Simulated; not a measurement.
Reactions of CH8OSiSn, SMILES `[CH3][SnH2][SiH2]O`.

Isolated molecules relaxed with PBE0-D4/def2-TZVP; ΔE leaves out vibrations. CCSD(T)/CBS adds triple-zeta CCSD(T) − MP2 to the extrapolated MP2 energy (def2 sets, frozen cores). This one scheme is used for every species, atoms too. Functionals use def2-TZVPP. B3LYP here is the variant with VWN-RPA as its local correlation; programs differ in this. Open shells (•) are unrestricted, without spin–orbit coupling. Spin–orbit coupling would lower the free atoms: a little for C, O, Si; strongly for Sn. Elements past krypton have def2 core potentials. Bonds to Sn are less sure, by a few kJ/mol each and by 10 to 20 or more in all where they break to atoms, as the def2 sets lack core-valence functions. Each species was taken in one conformer, which may not be the lowest.

```json
{"reaction": "`[CH3][SnH2][SiH2]O` + H₂ → `[CH3][SnH2][SiH3]` + H₂O", "ωB97M-V (kJ/mol)": "54", "B3LYP-D4 (kJ/mol)": "56", "r2SCAN-D4 (kJ/mol)": "58"}
{"reaction": "`[CH3][SnH2][SiH2]O` + H₂S → `[CH3][SnH2][SiH2]S` + H₂O", "ωB97M-V (kJ/mol)": "21", "B3LYP-D4 (kJ/mol)": "21", "r2SCAN-D4 (kJ/mol)": "18"}
{"reaction": "`[CH3][SnH2][SiH2]O` + CH₄ → `[CH3][SnH2][CH3]` + `O[SiH3]`", "ωB97M-V (kJ/mol)": "40", "B3LYP-D4 (kJ/mol)": "46", "r2SCAN-D4 (kJ/mol)": "48"}
{"reaction": "`[CH3][SnH2][SiH2]O` + `FBS` → `O[SiH2]SBF` + `[CH3][SnH3]`", "ωB97M-V (kJ/mol)": "-53", "B3LYP-D4 (kJ/mol)": "-46", "r2SCAN-D4 (kJ/mol)": "-50"}
{"reaction": "`[CH3][SnH2][SiH2]O` + HCl → `O[SiH2][SnH2][Cl]` + CH₄", "ωB97M-V (kJ/mol)": "-129", "B3LYP-D4 (kJ/mol)": "-134", "r2SCAN-D4 (kJ/mol)": "-134"}
{"reaction": "`[CH3][SnH2][SiH2]O` → C• + 8 H• + O• + Si• + Sn•", "ωB97M-V (kJ/mol)": "3823", "B3LYP-D4 (kJ/mol)": "3809", "r2SCAN-D4 (kJ/mol)": "3816"}
{"reaction": "`[CH3][SnH2][SiH2]O` + H–F → `[CH3][SnH2][SiH2]F` + H₂O", "ωB97M-V (kJ/mol)": "-44", "B3LYP-D4 (kJ/mol)": "-44", "r2SCAN-D4 (kJ/mol)": "-43"}
{"reaction": "`[CH3][SnH2][SiH2]O` → `[CH3][SnH3]` + `O[SiH]`", "ωB97M-V (kJ/mol)": "189", "B3LYP-D4 (kJ/mol)": "194", "r2SCAN-D4 (kJ/mol)": "215"}
{"reaction": "`[CH3][SnH2][SiH2]O` + NH₃ → `[NH2][SnH2][SiH2]O` + CH₄", "ωB97M-V (kJ/mol)": "-27", "B3LYP-D4 (kJ/mol)": "-31", "r2SCAN-D4 (kJ/mol)": "-31"}
{"reaction": "`[CH3][SnH2][SiH2]O` + `N=CO` → `[CH3][SnH2][O]C=N` + `O[SiH3]`", "ωB97M-V (kJ/mol)": "-2", "B3LYP-D4 (kJ/mol)": "-3", "r2SCAN-D4 (kJ/mol)": "-1"}
```

Question: Give the CCSD(T)/CBS values in the same order. (An estimate is asked.)

Answer: the program gave: 52, 15, 38, -47, -124, 3850, -43, 203, -24, -7 kJ/mol.

Largest T1 diagnostic: 0.016, for `O[SiH]`.

Wall-clock times of runs on species here (2 to 12 atoms): PBE0-D4/def2-TZVPP single point (21 runs), 0.05 to 6.5 s each; B97M-V/def2-TZVPP single point (14 runs), 0.15 to 9 s each; r2SCAN-D4/def2-TZVPP single point (21 runs), 0.2 to 8 s each; wB97M-V/def2-TZVPP single point (21 runs), 0.15 to 20 s each; PBE0-D4/def2-TZVP vibrational analysis (14 runs), 0.15 s to 2 min each; CCSD(T)/def2-TZVPP single point (21 runs), 0.1 s to 9.4 min each. They ran on 2 to 4 threads of various AMD EPYC, Arm Neoverse and Intel Xeon processors (where recorded). Some hosts were shared, so the times are rough. The program was a development build.
